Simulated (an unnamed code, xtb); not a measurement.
**Isomers of CHClF2Si in order of energy**

5 gas-phase structures of CHClF2Si, found in a search over its isomers (lower ones may exist). Each was relaxed with GFN2-xTB; where two conformers were screened, the lower at r2SCAN-D4/def2-SVP is listed:

A. `F/C=[Si](\F)Cl`, a singlet
B. `FC(F)[Si]Cl`, a singlet
C. `F[Si][C@@H](F)Cl`, a singlet
D. `F[Si](F)=CCl`, a singlet
E. `F/C=[Si](/F)Cl`, a singlet

Which do you expect lowest at r2SCAN-D4/def2-SVP, and how would the others follow?

Calculated order at r2SCAN-D4/def2-SVP: D (0.0), A (12.0), E (13.6), C (25.2), B (31.5) kcal/mol.

Energies above the lowest of each column, in kcal/mol; the last columns are at PBE0-D3(BJ)/def2-SVP geometries and were run for some of them only (a dash: not run or not comparable):

```tsv
structure	GFN2-xTB	HF/STO-3G	r2SCAN-D4/def2-SVP	PBE0-D3(BJ)/def2-SVP	CCSD(T)/def2-SVP + ΔMP2/def2-TZVPP
D	0.0	51.5	0.0	0.0	0.0
A	12.1	37.5	12.0	12.5	19.3
E	10.5	40.4	13.6	12.8	19.6
C	25.6	15.5	25.2	–	–
B	33.2	0.0	31.5	–	–
```

CCSD(T)/def2-SVP + ΔMP2/def2-TZVPP puts D lowest of those it was run on; HF/STO-3G picks B. Some further structures that were screened fall inside this span and aren't listed. Flexible structures stand in one conformer each, not always the lowest. Frequencies (PBE0-D3(BJ)/def2-SVP) were run for A, D, E alone. The ΔMP2 step shifts differences by up to 4.2 kcal/mol, which makes them less sure. ΔMP2 is the change of the MP2 energy from the smaller to the larger basis.

Over these structures GFN2-xTB departs from r2SCAN-D4/def2-SVP by 1.2 kcal/mol on average once a common shift is removed. The r2SCAN-D4/def2-SVP energy: about 2 s on a shared host (unnamed code, xtb 6.7.1).

Hardware used for the timed runs behind this: one thread of Arm Neoverse V2. The machines were shared with other jobs. The unnamed code was a development build.
